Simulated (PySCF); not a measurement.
**Electron correlation in Ac⁸²⁺ (actinium, charge +82)**

[He] 2s2 2p3, high-spin 4S determinant. All numbers are calculated (PySCF 2.14, the spin-free X2C one-electron Hamiltonian (Gaussian nucleus), in an uncontracted even-tempered set (15 s from 70 bohr⁻², ratio 2.5; 11 p from 91 bohr⁻², ratio 2.5; 5 d from 330 bohr⁻², ratio 2.7; 4 f from 500 bohr⁻², ratio 2.7)). Frozen: nothing; 7 electrons correlated; the 7 highest virtual orbitals of each spin left out.

MP2 pair energies summed by pair of shells (mhartree):

| pair | energy | share (%) |
| --- | --- | --- |
| 2s-2p | -104.37 | 36.3 |
| 1s-1s | -74.31 | 25.9 |
| 2p-2p | -33.59 | 11.7 |
| 1s-2p | -31.39 | 10.9 |
| 1s-2s | -26.52 | 9.2 |
| 2s-2s | -17.24 | 6.0 |

Total MP2 correlation energy: -287.41 mhartree.

At this charge the one-electron X2C treatment keeps the bare 1/r₁₂, with no two-electron picture change or Breit term. That inflates the 1s pair energies well beyond their four-component values; and a scalar Hamiltonian misses the large spin-orbit splitting of the p shells, which matters for ns² → np² pairs.

Spin-orbit coupling is strong in this species, so the high-spin LS determinant is a model state.
